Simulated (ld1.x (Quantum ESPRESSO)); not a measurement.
# Pseudopotential generation for plutonium: TM, LDA (PZ), scalar-relativistic.

```
Element                 : plutonium (Pu)
Generator               : ld1.x (Quantum ESPRESSO) 7.5
Type                    : norm-conserving Troullier–Martins (Kleinman–Bylander form)
Functional              : LDA (PZ)
Relativity              : scalar-relativistic
Frozen core             : [Xe] 4f14 5d10
Valence charge          : 16
Reference configuration : 5f5 6s2 6p6 6d0 7s0 7p0 (charge +3)
Partial waves           : 6s (bound): rc 2.05 bohr; 6p (bound): rc 2.15 bohr; 5f (bound): rc 1.40 bohr; 6d (bound, empty): rc 3.85 bohr
Local potential         : the d channel
Core correction         : Bessel-smoothed model core inside 0.90 bohr
```

All-electron outer shells of the reference configuration (LDA (PZ), scalar-relativistic, ld1.x):

```csv
shell,level (eV),outermost node (bohr),outermost maximum (bohr)
5p,-250.82,0.39,0.67
5d,-133.68,0.41,0.76
6s,-75.71,0.75,1.28
6p,-47.96,0.85,1.54
5f,-28.59,0.42,0.98
6d,-22.98,1.02,2.13
7s,-22.70,1.64,2.91
7p,-16.19,2.01,3.60
```

Does the generator finish with these settings?

Yes, a potential is produced.

Estimate the cutoffs (Ry, on a coarse ladder) from which the occupation-weighted sum of valence levels, in a spherical-Bessel basis at the reference potential, stays within 10 and 1 mRy of its value at 400 Ry.

120 Ry and 140 Ry.

What does a ghost test show?

No extra level below or beside the all-electron valence levels (s, p, f, d tested).

Which valence shell sets the plane-wave cutoff?

5f: its level needs 140 Ry to come within 1 mRy, against 45 Ry for 6s.

Tests: 5f6 6s2 6p6 6d0 7s2 7p0; 5f6 6s2 6p6 6d0 7s1 7p0; 5f6 6s2 6p6 6d0 7s0 7p0; 5f6 6s2 6p6 6d1 7s1 7p0; 5f6 6s2 6p6 6d1 7s0 7p0; 5f6 6s2 6p6 6d0 7s0 7p1; 5f6 6s2 6p6 6d0 7s1 7p1. Which has the largest error in its energy relative to the reference configuration, and how large is it?

5f6 6s2 6p6 6d0 7s2 7p0, with +1261 meV (all-electron minus pseudo) on -40.46 eV.

Time and hardware: the run behind this took 2.7 s of wall time on one thread (processor not recorded).
